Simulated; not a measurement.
Which method gave which barrier?

Saddle point of CH$_{6}$Cl$_{2}$Si, closed shell (SiH₂Cl₂ ([Cl][SiH2][Cl]) + CH₄ → CH₄Cl₂Si ([CH3][SiH]([Cl])[Cl]) + H₂; bonds formed: Si1–C7, H2–H6; bonds broken: Si1–H2, H6–C7), PBE0-D4/def2-TZVP structure:

Si1  (-0.204, -0.860, -0.278)
H2  (1.178, -0.946, 0.615)
Cl3  (0.910, -1.557, -1.871)
Cl4  (-1.078, -2.062, 1.157)
H5  (-1.433, -0.492, -1.022)
H6  (0.797, 0.092, 0.539)
C7  (0.005, 1.184, 0.201)
H8  (0.769, 1.710, 0.790)
H9  (-0.962, 1.341, 0.681)
H10  (0.018, 1.590, -0.811)
(Å)

Computed with an electronic-structure code (basis: def2-TZVPP, with def2-QZVPP for the basis limit); correlated methods freeze the cores. Extrapolation: Hartree–Fock as exp(−7.88 √X), correlation as X^−2.97. Four methods, as single points on the PBE0-D4 structures, gave these electronic barriers from the start structure: 2.966, 3.089, 3.291, 4.187 eV.

Q: The methods were, in alphabetical order, BLYP-D4, CCSD(T), HF, PBE0-D4. Which gave which? (A judgement: the text doesn't fix the answer.)

A: The calculation gives: PBE0-D4 2.966; BLYP-D4 3.089; CCSD(T) 3.291; HF 4.187 eV. For comparison, CCSD(T) at an estimated basis limit (MP2 extrapolated from triple and quadruple zeta, plus CCSD(T) − MP2 in triple zeta) gives 3.236 eV.

The T1 diagnostic stays at or below 0.010. The end structure is not quite a true minimum (one mode of 28i cm⁻¹).

Labels in which every atom is bracketed show which atoms are joined, not bond orders.

For scale, one of the runs: CCSD(T)/def2-TZVPP, 241 basis functions (an equivalent command: `dft run in.yaml --threads 4`). Time: 87 s of wall clock on 4 CPU threads; the host was shared. Peak host memory: 4.3 GiB.
